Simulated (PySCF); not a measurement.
Chain-length series, carbosilane methoxy/cyano (end groups after the name). Gas-phase values, no solvent. One relaxed conformer stands for each flexible species; it need not be the lowest. Strings in code marks are SMILES.

The S1–T1 gap (TDA) from two functionals at the same geometries (B3LYP-D3(BJ)/def2-SVP), both in PySCF: PBE-D3(BJ)/def2-TZVP and CAM-B3LYP-D3(BJ)/def2-TZVP. Excitations are Tamm–Dancoff values on a coarser integration grid. The basis has no diffuse functions, so Rydberg states are missing or too high.

| species | PBE-D3(BJ)/def2-TZVP (eV) | CAM-B3LYP-D3(BJ)/def2-TZVP (eV) |
|---|---|---|
| n = 1 (`CO[SiH2]CC#N`) | 0.25 | 1.16 |
| n = 2 (`CO[SiH2]C[SiH2]CC#N`) | 0.16 | 1.06 |
| n = 3 (`CO[SiH2]C[SiH2]C[SiH2]CC#N`) | 0.09 | 1.09 |

Over these rows, drawn at random from the members with no instability flagged (it was tested for open shells, ions and some series alone), PBE minus CAM-B3LYP-D3(BJ): mean -0.94 eV, from -1.00 eV to -0.90 eV.
